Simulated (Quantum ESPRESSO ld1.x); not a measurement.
Results of a calculation; reference values are marked as such.
Task: These are the eigenvalues of the occupied orbitals of an atom or ion with whole-number occupations (eV). Level of theory: Dirac Kohn-Sham, Engel-Vosko exchange with Perdew-Wang LDA correlation, spin-unpolarised, spherical densities, point nucleus (ld1.x of Quantum ESPRESSO 7.5).

| orbital | eigenvalue |
|---|---|
| 1s1/2 | -150079 |
| 2s1/2 | -29249.6 |
| 2p1/2 | -28261.8 |
| 2p3/2 | -21765.6 |
| 3s1/2 | -7663.71 |
| 3p1/2 | -7221.82 |
| 3p3/2 | -5684.43 |
| 3d3/2 | -5028.73 |
| 3d5/2 | -4738.87 |
| 4s1/2 | -2112.36 |
| 4p1/2 | -1908.73 |
| 4p3/2 | -1487.62 |
| 4d3/2 | -1178.01 |
| 4d5/2 | -1104.31 |
| 4f5/2 | -696.407 |
| 4f7/2 | -675.688 |
| 5s1/2 | -540.087 |
| 5p1/2 | -455.657 |
| 5p3/2 | -345.064 |
| 5d3/2 | -224.137 |
| 5d5/2 | -207.797 |
| 6p1/2 | -99.0194 |
| 6p3/2 | -78.2291 |
| 5f5/2 | -72.3264 |
| 5f7/2 | -69.6011 |
| 6f5/2 | -20.4997 |
| 6f7/2 | -20.3221 |

Which element is it, and in what charge state? The configuration may be excited. Open shells, if any, are shared by 2j + 1.

Result: Z = 102, nobelium, charge +4: No4+ in [Xe] 4f14 5d10 5f12 6p6 6f2. The list shows which subshells hold electrons but not how many an open one holds; the 1s level, -5515.3 hartree, gives Z - s = 105.0 by -(Z - s)^2/2, which with screening and relativity narrows Z to a few neighbours, and the depths of the outer levels then fix element, charge and occupations together.

The calculation behind this took 1.2 s of wall time on one thread of Intel Xeon at 2.6 GHz. The host was shared with other jobs, which can slow a run.
